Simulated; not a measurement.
`c1c[se]c(-c2ccc(-c3ccc(-c4ccc(-c5ccc[se]5)[se]4)[se]3)[se]2)c1`. Charge 0, multiplicity 1. Geometry PBE-D4/def2-SVP.

```xyz
37

C    -6.531    1.915   -6.058
C    -6.630    0.576   -6.375
Se   -5.433   -0.454   -5.375
C    -4.852    1.149   -4.545
C    -3.822    1.169   -3.535
C    -3.318    2.276   -2.852
C    -2.301    2.010   -1.905
C    -1.922    0.674   -1.765
C    -0.935    0.100   -0.898
C    -0.556   -1.235   -0.755
C     0.460   -1.496    0.193
C     0.964   -0.387    0.874
C     1.983   -0.328    1.881
C     2.483    0.784    2.558
C     3.500    0.529    3.509
C     3.882   -0.803    3.657
C     4.875   -1.368    4.532
C     5.261   -2.698    4.679
C     6.285   -2.943    5.640
C     6.753   -1.822    6.293
Se    5.884   -0.272    5.711
Se    2.870   -1.897    2.482
Se    0.083    1.187    0.281
Se   -2.943   -0.403   -2.948
C    -5.563    2.231   -5.061
H    -7.155    2.680   -6.542
H    -7.298    0.102   -7.105
H    -3.692    3.292   -3.042
H    -1.832    2.807   -1.308
H    -1.025   -2.034   -1.349
H     0.835   -2.512    0.387
H     2.105    1.799    2.360
H     3.966    1.332    4.100
H     4.800   -3.503    4.087
H     6.676   -3.950    5.848
H     7.531   -1.766    7.064
H    -5.384    3.260   -4.717
```

Single mean-field runs in def2-SVP, def2-TZVP are fitted with def2-universal-jkfit. The restricted singlet is unstable towards broken spin symmetry in Hartree–Fock (as tested in another run); at HF/def2-TZVP this wasn't settled.

Q: Estimate the orbital energies around the gap (eV) with HF/def2-TZVP, BLYP-D4/def2-TZVP, r2SCAN-D4/def2-TZVP, PBE0-D4/def2-SVP, PBE0-D4/def2-TZVP.

A: 
```csv
orbital,HF/def2-TZVP,BLYP-D4/def2-TZVP,r2SCAN-D4/def2-TZVP,PBE0-D4/def2-SVP,PBE0-D4/def2-TZVP
HOMO−13,-12.34,-8.10,-8.59,-9.59,-9.52
HOMO−12,-12.02,-7.88,-8.37,-9.35,-9.28
HOMO−11,-11.86,-7.73,-8.21,-9.19,-9.12
HOMO−10,-11.78,-7.64,-8.12,-9.10,-9.03
HOMO−9,-11.34,-7.34,-7.86,-8.82,-8.81
HOMO−8,-10.27,-6.66,-7.13,-8.02,-8.02
HOMO−7,-9.52,-6.11,-6.55,-7.33,-7.35
HOMO−6,-9.44,-6.06,-6.52,-7.28,-7.32
HOMO−5,-9.27,-5.91,-6.36,-7.13,-7.16
HOMO−4,-9.13,-5.88,-6.32,-7.08,-7.10
HOMO−3,-9.06,-5.76,-6.20,-6.97,-6.99
HOMO−2,-8.94,-5.65,-6.09,-6.87,-6.88
HOMO−1,-7.67,-4.97,-5.34,-6.04,-6.04
HOMO,-6.51,-4.28,-4.60,-5.19,-5.19
LUMO,0.30,-2.85,-3.03,-2.48,-2.53
LUMO+1,1.31,-2.22,-2.34,-1.67,-1.75
LUMO+2,2.42,-1.56,-1.58,-0.80,-0.91
LUMO+3,2.71,-1.51,-1.56,-0.79,-0.85
LUMO+4,3.27,-1.06,-1.04,-0.24,-0.31
LUMO+5,3.33,-1.00,-0.97,-0.15,-0.25
```

Time and hardware: 5 timed runs behind this (inputs of 37 atoms) took 4.2 to 7 s of wall time each (median 6 s), on one NVIDIA H100 GPU, with 2 threads of AMD EPYC 7R13. Among them: PBE0-D4/def2-SVP single point, 4.2 s; PBE0-D4/def2-TZVP single point, 6 s; r2SCAN-D4/def2-TZVP single point, 6.5 s; BLYP-D4/def2-TZVP single point, 7 s. Launch command: `dft run in.yaml --threads 2 --pin off --events-out ev --progress --plain --max-ram 22528MiB --backend cuda --devices 0, --max-vram 18GiB`. This isn't a like-for-like benchmark. The hosts and some GPUs were shared, and the program was a development build.
